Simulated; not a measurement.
Question: Isoelectronic series with 8 electrons, each ion in its NIST ground configuration. Method: Dirac Kohn-Sham, BLYP, spin-unpolarised, spherical densities, finite nucleus; open shells fill j = l - 1/2 first; Fermi nuclear charge, rms radius of each element as measured or else 0.836 A^(1/3) + 0.57 fm; computed with a radial shooting solver on a logarithmic mesh with Libxc functionals. Total energies (hartree) and orbital eigenvalues (hartree) (* marks an orbital that is empty in some or all of the ions):

ion     configuration  E (hartree)     3s1/2*      2p3/2      2p1/2      2s1/2      1s1/2
Rn78+    [He] 2s2 2p4  -13924.2675  -398.1283  -823.8442  -930.7929  -947.8544  -3934.051
No94+    [He] 2s2 2p4  -20918.7893  -607.8544  -1194.594  -1444.934  -1467.131  -5928.946
Ds102+   [He] 2s2 2p4  -25366.2088  -741.2447  -1408.071  -1784.530  -1807.506  -7196.964

Estimate the row of Pu86+ ([He] 2s2 2p4).

Answer: E (hartree) -17149.0501; 3s1/2* -494.7461; 2p3/2 -1000.017; 2p1/2 -1165.058; 2s1/2 -1184.763; 1s1/2 -4853.392.

Time and hardware: 4 timed runs behind this took 0.04 s of wall time each, on one thread (processor not recorded).
